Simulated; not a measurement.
Isoelectronic series with 15 electrons, each ion in its NIST ground configuration. Method: scalar-relativistic Kohn-Sham, r2SCAN, spin-polarised, spherical densities, finite nucleus; open shells are filled with parallel spins first (spin-orbit coupling, left out, can overturn this in heavy ions); meta-GGA in the generalised Kohn-Sham scheme; Fermi nuclear charge, rms radius of each element as measured or else 0.836 A^(1/3) + 0.57 fm; computed with a radial shooting solver on a logarithmic mesh with Libxc functionals. Total energies (hartree) and mean radii <r> (bohr) (* marks an orbital that is empty in some or all of the ions):

| ion | configuration | E (hartree) | 3p down* | 3p up | 3s down | 3s up |
|---|---|---|---|---|---|---|
| P | [Ne] 3s2 3p3 | -342.10912 | 2.372 | 2.308 | 1.923 | 1.905 |
| V8+ | [Ne] 3s2 3p3 | -926.66306 | 0.8774 | 0.8679 | 0.8615 | 0.8529 |
| Ga16+ | [Ne] 3s2 3p3 | -1812.77124 | 0.5541 | 0.5503 | 0.5615 | 0.5575 |
| Ag32+ | [Ne] 3s2 3p3 | -4526.39846 | 0.3190 | 0.3178 | 0.3285 | 0.3271 |
| Cs40+ | [Ne] 3s2 3p3 | -6381.9772 | 0.2624 | 0.2616 | 0.2702 | 0.2692 |
| Eu48+ | [Ne] 3s2 3p3 | -8596.4534 | 0.2222 | 0.2216 | 0.2281 | 0.2275 |
| Lu56+ | [Ne] 3s2 3p3 | -11197.2300 | 0.1921 | 0.1917 | 0.1961 | 0.1956 |
| Au64+ | [Ne] 3s2 3p3 | -14220.3554 | 0.1686 | 0.1684 | 0.1707 | 0.1704 |
| Fr72+ | [Ne] 3s2 3p3 | -17713.0228 | 0.1498 | 0.1496 | 0.1499 | 0.1497 |
| Am80+ | [Ne] 3s2 3p3 | -21739.7206 | 0.1343 | 0.1342 | 0.1324 | 0.1323 |
| Lr88+ | [Ne] 3s2 3p3 | -26391.5168 | 0.1213 | 0.1212 | 0.1172 | 0.1172 |

Cost: 11 timed runs behind this needed 0.08 to 0.11 s of wall time each (median 0.09 s), on one thread (processor not recorded).
